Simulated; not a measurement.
Reactions of `NBN=CO`.

Gas-phase electronic energies from the program, PBE0-D4/def2-TZVP geometries. CBS: MP2 limit from def2 TZ/QZ plus the TZ coupled-cluster correction, frozen cores. This one scheme is used for every species. Double bonds are as drawn, so ΔE can hold a change between cis and trans. For Ge outer-core shells are correlated without core-valence functions, which leaves a few kJ/mol of doubt a bond. Scalar relativity is left out up to krypton. One conformer a species, not always the lowest.

Q: Order these by ΔE at CCSD(T)/CBS, lowest first. (Estimate.)
A. `NB/N=C/O` + `C[BH][ZnH]` → `CBBN` + `O/C=[N]/[ZnH]`
B. `NB/N=C/O` + `NC=O` → `NBNC=O` + `N=CO`
C. `NB/N=C/O` + `[SH][GeH3]` → `NB[S][GeH3]` + `N=CO`

A: B (-3.0 kcal/mol), C (-0.4 kcal/mol), A (+8.0 kcal/mol).

Largest T1 diagnostic: 0.017, for `O/C=[N]/[ZnH]`.

Wall times of runs on species here: PBE0-D4/def2-TZVP vibrational analysis (9 runs), 7 s to 4.6 min each. They ran on 2 to 4 threads of various AMD EPYC, Arm Neoverse and Intel Xeon processors (where recorded). Some shared hosts; development build.
